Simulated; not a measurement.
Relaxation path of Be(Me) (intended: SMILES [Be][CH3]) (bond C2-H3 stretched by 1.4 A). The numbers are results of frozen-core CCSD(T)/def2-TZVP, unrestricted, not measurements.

```xyz
5

Be    -1.3260    -0.5090    -1.0744
C     -0.0852     0.2251    -0.0948
H      1.2407    -1.4345     1.2043
H     -0.4757     0.9288     0.6413
H      0.6462     0.7896    -0.6764
```
Charge 0, spin multiplicity 2.

Energy above the end point at the optimiser's evaluations (trial steps that it rejected included):

| evaluation | kcal/mol |
|---|---|
| 1 | 101.92 |
| 2 | 91.55 |
| 3 | 81.85 |
| 4 | 71.73 |
| 5 | 57.40 |
| 6 | 20.02 |
| 7 | 0.04 |
| 8 | 0.00 |
| 9 | 0.00 |
| 10 | 0.00 |

Distances along the way (Å):

```csv
evaluation,C2–H3,Be1–C2,C2–H4
1,2.49,1.74,1.09
2,2.33,1.71,1.10
4,1.98,1.67,1.15
6,1.39,1.73,1.06
8,1.10,1.70,1.10
10,1.10,1.70,1.10
```

Outcome: the intended bonds are there; minimum (C3v). Frozen core orbitals: 1, fewer than the noble-gas cores hold. <S²> of the reference = 0.75.
